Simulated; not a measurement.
Problem. Species: the francium ion Fr9+. Configuration: [Xe] 4f14 5d10. All-electron calculation, scalar-relativistic Kohn-Sham, exchange-only LDA, spin-polarised, spherical densities, point nucleus. Program: a radial shooting solver on a logarithmic mesh with Libxc functionals. Some entries of the table are withheld. Estimate them.

orbital  occ.  eigenvalue (eV)  r(max) (bohr)  <r> (bohr)
1s          2        -101460.6       0.008949     0.01480
2s          2        -18657.49        0.05253     0.06221
2p          6        -15788.56        0.04427     0.05720
3s          2        -4689.632         0.1483      0.1605
3p          6        -3881.550         0.1498      0.1636
3d         10        -3120.449         0.1221         (1)
4s          2        -1221.715         0.3316         (2)
4p          6        -957.2238         0.3520         (3)
4d         10        -671.1880         0.3562      0.3914
4f         14        -360.4844         0.3136      0.3966
5s          2        -336.3169         0.7020      0.7462
5p          6        -257.2708         0.7798      0.8400
5d         10        -169.5937         0.8985      0.9989

Solution. 
(1) 3d <r> (bohr): 0.1484
(2) 4s <r> (bohr): 0.3502
(3) 4p <r> (bohr): 0.3753

The run behind this took 0.3 s (wall time) on one thread (processor not recorded).
